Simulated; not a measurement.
```yaml
crystal:
  periodic: [false, false, false]
  atoms:
    - {symbol: Zr, position_ang: [-0.001400, 0.002179, -1.051738]}
    - {symbol: C, position_ang: [0.001580, -0.002406, 1.147987]}
    - {symbol: H, position_ang: [-1.027126, 0.047877, 1.547457]}
    - {symbol: H, position_ang: [0.560863, 0.862529, 1.547273]}
    - {symbol: H, position_ang: [0.472379, -0.920042, 1.543746]}
    - {symbol: F, position_ang: [1.823752, -0.021261, -1.580659]}
    - {symbol: F, position_ang: [-0.893747, 1.596749, -1.573771]}
    - {symbol: F, position_ang: [-0.936311, -1.565635, -1.580307]}
basis:
  gaussian: {orbitals: def2-SVP, final_grid: {core_spheres: 1, valence_spheres: 1, degree: 5}}
magnetization: {spin_polarized: true, initial_magnetization: 0}
hamiltonian: {xc: {name: PBE}}
scf: {lower_state_search: full}
output: {forces: true}
```

```sh
$ dft run in.yaml --threads 4 --pin off --events-out ev --progress --plain --max-ram 3916MiB
```

Shortened log:

```
Functional definition: PBE
1054 factors; their error is unknown
mean field evaluation 1: about -10495.1546 eV, gradient 5.7e1 eV
mean field evaluation 2: about -10419.2633 eV, gradient 1.5e2 eV
mean field evaluation 4: about -10507.4187 eV, gradient 1.3e1 eV
mean field evaluation 8: about -10474.2826 eV, gradient 4.2e1 eV
mean field evaluation 16: about -10480.1937 eV, gradient 4.1e-3 eV
mean field evaluation 32: about -10457.8232 eV, gradient 3.5e1 eV
mean field evaluation 64: about -10480.1932 eV, gradient 2.1e-1 eV
mean field evaluation 96: about -10480.1521 eV, gradient 2.7e0 eV
mean field evaluation 128: about -10480.1937 eV, gradient 4.7e-5 eV
mean field -10480.19367921 eV, -385.1400139805 hartree, gradient 7.2e-5 eV, S^2 0.000000; 6 other end points of the search recorded, 0 dependent functions left out
reference -10480.19379158 eV, -385.1400181100 hartree; 24, 24 occupied and 78, 78 virtual orbitals, 1054 factors
Total energy: -10480.19379158 eV, -385.1400181100 hartree
Atom 0 at    -0.001400     0.002179    -1.051738 Å, force    -2.076014     0.065310   -10.057333 eV/Å
Atom 1 at     0.001580    -0.002406     1.147987 Å, force    -0.238192    -0.459512    17.756436 eV/Å
Atom 2 at    -1.027126     0.047877     1.547457 Å, force     2.619355    -0.065188    -0.635650 eV/Å
Atom 3 at     0.560863     0.862529     1.547273 Å, force    -1.394844    -0.848562    -0.124519 eV/Å
Atom 4 at     0.472379    -0.920042     1.543746 Å, force    -1.394352     1.334132    -0.333380 eV/Å
Atom 5 at     1.823752    -0.021261    -1.580659 Å, force     6.025184    -0.080834    -3.212468 eV/Å
Atom 6 at    -0.893747     1.596749    -1.573771 Å, force    -1.754611     1.096380    -1.703397 eV/Å
Atom 7 at    -0.936311    -1.565635    -1.580307 Å, force    -1.786526    -1.041726    -1.689690 eV/Å
Dipole moment:    -0.029872    -0.001941    -0.074420 e Å
```

In this input the integration grid is far too coarse. The calculation finished and met its thresholds. The result belongs to that input, not to the species as meant.

In the def2 sets Zr takes a core potential; there is no spin–orbit coupling.

Cost: the run behind this (8 atoms in its input) took 3.4 s of wall time on 4 threads of Arm Neoverse V2. The host was shared, so the time is rough. The program was a development build.
